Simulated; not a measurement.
`C[CH2][AlH2]` + `OC=S` → `[AlH2][O]C=S` + `CC` at 400 K and 1 bar (ligand exchange at the Al–C bond).

Gas-phase electronic energies from the program, PBE0-D4/def2-TZVP geometries. CCSD(T)/CBS is the MP2 limit (def2-TZVPP, def2-QZVPP) plus CCSD(T) − MP2 in def2-TZVPP, frozen cores. This one scheme is used for every species. One conformer a species, not always the lowest.

| species | CCSD(T)/CBS energy (Eh) | H − E (kJ/mol) | S (J/(mol·K)) |
| --- | --- | --- | --- |
| `C[CH2][AlH2]` | -322.31200 | 229.7 | 336.1 |
| `OC=S` | -512.17609 | 99.5 | 276.2 |
| `[AlH2][O]C=S` | -754.82851 | 117.7 | 350.3 |
| `CC` | -79.71954 | 213.5 | 244.3 |

H − E and S are ideal-gas, rigid-rotor, harmonic terms from PBE0-D4/def2-TZVP, for one conformer and one mirror image of each species. 1 Eh = 2625.50 kJ/mol, R = 8.31446 J/(mol·K).

Problem. By hand: ΔE, ΔH, ΔS and ΔG.

Solution. ΔE = (-754.82851) + (-79.71954) − (-322.31200) − (-512.17609) = -0.05996 Eh = -157.4 kJ/mol. Δ(H − E) = 117.7 + 213.5 − 229.7 − 99.5 = 2.0, so ΔH = -155.4 kJ/mol. ΔS = 350.3 + 244.3 − 336.1 − 276.2 = -17.7 J/(mol·K). ΔG = -155.4 − 400 × (-17.7)/1000 = -148.3 kJ/mol.

Problem. By hand: the equilibrium constant, and the temperature at which ΔG would vanish if ΔH and ΔS stayed fixed.

Solution. log₁₀ K = −ΔG/(RT ln 10) = 19.4. ΔG = 0 at ΔH/ΔS = 8780 K, far beyond where these terms or the molecules hold.

ΔH outweighs TΔS. A doubt of 5 kJ/mol in ΔE shifts log₁₀ K by 0.7 here. Other conformers and mirror images would add mixing entropy, several J/(mol·K) or more a flexible species. These are equilibria of isolated gas molecules and say nothing of rates. Largest T1 diagnostic: 0.018 (customary marks: 0.02 for closed shells, 0.045 for open ones).

Wall-clock times of runs on species here (5 to 10 atoms): PBE0-D4/def2-TZVPP single point (4 runs), 0.65 to 1.5 s each; MP2/def2-QZVPP single point (2 runs), 5.5 to 12 s each; CCSD(T)/def2-TZVPP single point (4 runs), 5 to 18 s each; PBE0-D4/def2-TZVP relaxation (4 runs), 2.7 to 44 s each; PBE0-D4/def2-TZVP vibrational analysis (4 runs), 20 to 58 s each; CCSD(T)/def2-QZVPP single point (2 runs), 38 s to 4.8 min each. They ran on 2 threads of AMD EPYC 9R45 or Intel Xeon Platinum 8259CL (where recorded). Some hosts were shared, and the program was a development build.
